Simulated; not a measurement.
Consider the redistribution: `C[Si](C)(N)F` + `BN1C[SiH2]1` → `B[Si](C)(N)F` + `CN1C[SiH2]1`.

Program: an electronic-structure code. Geometries: PBE0-D4/def2-TZVP. ΔE: electronic, gas phase. CBS: MP2 limit from def2 TZ/QZ plus the TZ coupled-cluster correction, frozen cores. DFT in def2-TZVPP. B3LYP here is the variant with VWN-RPA as its local correlation; programs differ in this. Each species was taken in one conformer, which may not be the lowest.

| level | ΔE (eV) | difference from CCSD(T)/CBS |
| --- | --- | --- |
| PBE-D4 | 2.52 | -0.08 |
| r2SCAN-D4 | 2.64 | 0.04 |
| PBE0-D4 | 2.56 | -0.04 |
| B3LYP-D4 | 2.61 | 0.01 |
| ωB97X-V | 2.55 | -0.05 |
| ωB97M-V | 2.67 | 0.07 |
| B2PLYP | 2.64 | 0.04 |
| PBE | 2.52 | -0.08 |
| r2SCAN | 2.64 | 0.04 |
| PBE0 | 2.56 | -0.04 |
| B3LYP | 2.60 | 0.00 |
| HF/def2-TZVPP | 2.57 | -0.03 |
| MP2/def2-TZVPP | 2.69 | 0.09 |
| SCS-MP2/def2-TZVPP | 2.62 | 0.02 |
| CCSD/def2-TZVPP | 2.59 | -0.01 |
| CCSD(T)/def2-TZVPP | 2.60 | 0.00 |
| HF/def2-QZVPP | 2.57 | -0.03 |
| MP2/def2-QZVPP | 2.69 | 0.09 |
| SCS-MP2/def2-QZVPP | 2.63 | 0.03 |
| HF/CBS(def2) | 2.57 | -0.03 |
| MP2/CBS(def2) | 2.69 | 0.09 |
| CCSD/CBS(def2) | 2.59 | -0.01 |
| CCSD(T)/CBS | 2.60 | 0 |

Largest T1 diagnostic among the species: 0.014.

From PBE to PBE0 (25 % exact exchange), in def2-TZVPP and without D4, ΔE moves by +0.04 eV.

CCSD(T)/CBS has its own doubt, a few kJ/mol and more with outer-core shells, so smaller differences from it don't rank the levels.

Wall-clock times of runs on species here (10 to 13 atoms): PBE-D4/def2-TZVPP single point (4 runs), 2.4 to 3.2 s each; r2SCAN-D4/def2-TZVPP single point (4 runs), 4 to 5.5 s each; MP2/def2-QZVPP single point (4 runs), 20 to 25 s each; CCSD(T)/def2-TZVPP single point (4 runs), 61 s to 3.6 min each. They ran on 2 to 4 threads of various AMD EPYC, Arm Neoverse and Intel Xeon processors. The hosts were shared with other jobs. The program was a development build.
